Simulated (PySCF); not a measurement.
Field gradients from PBE0/pcSseg-1 densities (PySCF, non-relativistic) at GFN2-xTB geometries, isolated species, one conformer each; χzz is the principal value of largest magnitude, with Q(14N) = 0.02044 b. GFN2-xTB bond lengths can be off by several hundredths of an ångström, more for odd bonds, and the gradients follow them. With so small a basis the couplings can be 20 % off.

(1) Rank these 14N sites by the size of the quadrupole coupling, smallest first.
A. N3 (hydrazine nitrogen) in `[CH3:1][CH2:2][N:3]([CH2:4][CH:5]([CH3:6])[CH3:7])[NH:8][SiH3:9]`
B. N5 (nitrile nitrogen) in `[CH3:1][CH2:2][C@H:3]([C:4]#[N:5])[CH2:6][NH:7][SiH2:8][PH2:9]`
C. N6 (hydrazine nitrogen) in `[CH3:1][CH2:2][C@@H:3]([CH3:4])[NH:5][NH:6][SiH:7]([CH3:8])[CH3:9]`
D. N3 (hydrazine nitrogen) in `[CH3:1][CH2:2][N:3]([NH:4][CH3:5])[Si:6]([CH3:7])([CH3:8])[CH3:9]`
E. N4 (pyridine-type nitrogen) in `[CH:1]#[C:2][c:3]1[n:4][cH:5][c:6]([S:7][CH3:8])[n:9][n:10]1`
F. The pyrrole-type nitrogen of `Cn1ccc2ccc(Cl)cc21`

Results:

(1) F (3.840 MHz), B (4.658 MHz), E (5.583 MHz), C (5.940 MHz), D (6.530 MHz), A (6.864 MHz).

All sites together:

| nucleus | site | Vzz (au) | η | χzz (MHz) |
| --- | --- | --- | --- | --- |
| 14N | N5 (nitrile nitrogen) in [CH3:1][CH2:2][C@H:3]([C:4]#[N:5])[CH2:6][NH:7][SiH2:8][PH2:9] | -0.970 | 0.01 | -4.658 |
| 14N | N6 (hydrazine nitrogen) in [CH3:1][CH2:2][C@@H:3]([CH3:4])[NH:5][NH:6][SiH:7]([CH3:8])[CH3:9] | -1.237 | 0.63 | -5.940 |
| 14N | N3 (hydrazine nitrogen) in [CH3:1][CH2:2][N:3]([CH2:4][CH:5]([CH3:6])[CH3:7])[NH:8][SiH3:9] | -1.429 | 0.43 | -6.864 |
| 14N | N4 (pyridine-type nitrogen) in [CH:1]#[C:2][c:3]1[n:4][cH:5][c:6]([S:7][CH3:8])[n:9][n:10]1 | -1.162 | 0.47 | -5.583 |
| 14N | N3 (hydrazine nitrogen) in [CH3:1][CH2:2][N:3]([NH:4][CH3:5])[Si:6]([CH3:7])([CH3:8])[CH3:9] | -1.360 | 0.61 | -6.530 |
| 14N | the pyrrole-type nitrogen of Cn1ccc2ccc(Cl)cc21 | -0.800 | 0.15 | -3.840 |

Cost: 6 timed runs behind this (PBE0/pcSseg-1 NMR shielding; inputs of 15 to 27 atoms) needed 49 s to 2.6 min of wall time each (median 78 s), on one thread of various Arm Neoverse and Intel Xeon processors (where recorded). Some hosts were shared with other jobs, which can slow a run.
